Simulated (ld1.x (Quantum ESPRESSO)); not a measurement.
Logarithmic derivatives: Pm (Z = 61), TM

ld1.x (Quantum ESPRESSO) 7.5 input, shortened:

```
&input
   title='Pm', zed=61., rel=1, dft='PBESOL', iswitch=3,
   config='[Xe] 4f5 5d0 6s0.5 6p0'
 /
 &inputp
   pseudotype=2, tm=.true., lloc=-1, rcloc=1.35,
   nlcc=.false.
 /
4
5S  1  0   2.00   0.00  2.18  2.18  0.0
5P  2  1   6.00   0.00  1.95  1.95  0.0
5D  3  2   0.00   0.00  2.10  2.10  0.0
4F  4  3   5.00   0.00  1.10  1.10  0.0
 &test
   configts(1)='4f5 5s2 5p6 5d0 6s0.5 6p0'
 /
```

Occupied shells without a wave of their own: 6s. They enter only through the test configuration that unscreens the potential.

The phase is arctan(r·u′/u) with u = r·R(r), unwrapped; energies in Ry, scanned from -6 to 5 Ry. A pole is an energy at which the radial function vanishes at the test radius. The pseudo phase is shifted by a multiple of π to meet the all-electron one at the reference energy, and phase errors are pseudo minus all-electron; the curves can meet again beyond the range given. Levels narrower than the energy grid can be missing from the lists of poles.

```csv
channel,radius (bohr),reference energy (Ry),"poles, all-electron","poles, pseudo",unbroken range about the reference energy with phases within 0.05 rad,phase error 1 Ry above the reference energy (rad)
s,2.36,-3.78,-3.33,-3.33,below 0.9,+0.002
p,2.36,-2.36,-1.51,"-1.53, 2.35",below 0.3,-0.004
d,2.36,-0.76,1.32,1.23,below 2.7,-0.005
f,2.36,-0.85,-0.70,-0.70,below 1.5,+0.003
```

Note: ghost state, extra bound levels that the all-electron valence spectrum of the same l lacks: s at -82.9 eV. A true bound ghost makes a file unfit for plane-wave use.

Phases in the s channel:

```csv
E (Ry),all-electron,pseudo
-6.00,1.317,1.350
-5.48,1.277,1.284
-4.96,1.198,1.204
-4.44,0.934,0.942
-3.92,-0.976,-0.975
-3.40,-1.548,-1.547
-2.88,-1.669,-1.667
-2.36,-1.734,-1.732
-1.84,-1.786,-1.784
-1.32,-1.842,-1.840
-0.80,-1.912,-1.910
-0.28,-2.017,-2.016
0.24,-2.199,-2.206
0.76,-2.583,-2.619
1.28,-3.333,-3.427
1.80,-3.983,-4.057
2.32,-4.287,-4.335
2.84,-4.437,-4.473
3.36,-4.524,-4.555
3.88,-4.582,-4.610
4.40,-4.623,-4.650
4.92,-4.655,-4.683
```

Timing: the run behind this needed 6.8 s of wall time on one thread (processor not recorded).
